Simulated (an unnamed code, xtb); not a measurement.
One start relaxed at several levels (xtb for GFN2-xTB, else the unnamed code in def2-TZVP with def2 ECPs; correlated levels with the program's default frozen cores; the unnamed code runs restricted): PbH2, start shape: bent 120.

```xyz
3

Pb    -0.1928    -0.4086    -0.4301
H      0.0109     1.3966    -0.8794
H      0.1819    -0.9880     1.3095
```
Charge 0, spin multiplicity 1.

Bonds are judged by distance (1.2 times the sum of covalent radii, 1.32 for bridging hydrogen, 1.5 where pieces are held stiffly; atoms across a flat four-ring of two O, N, S or halogen bridges, and doubly bridged s-block atoms, are not joined).

```csv
level,first stationary point,lowering from it (kcal/mol),final structure,point group,Pb–H bonds (Å),lowest mode (cm⁻¹),"rough cost (core-s, shared machine)"
GFN2-xTB,minimum,0.0,"same bonds, bent, 94°",C2v,1.833,751,-
HF,minimum,0.0,"same bonds, bent, 92°",C2v,1.833,804,10
MP2,minimum,0.0,"same bonds, bent, 90°",C2v,1.825,756,20
CCSD(T),minimum,0.0,"same bonds, bent, 90°",C2v,___,___,50
```

Problem. Estimate the withheld CCSD(T) entries.

Solution. 
- CCSD(T), Pb–H bonds (Å): 1.841
- CCSD(T), lowest mode (cm⁻¹): 730

Spin–orbit coupling is left out, which matters for heavy atoms.
CCSD(T): Frozen orbitals beyond the core potentials: 4.
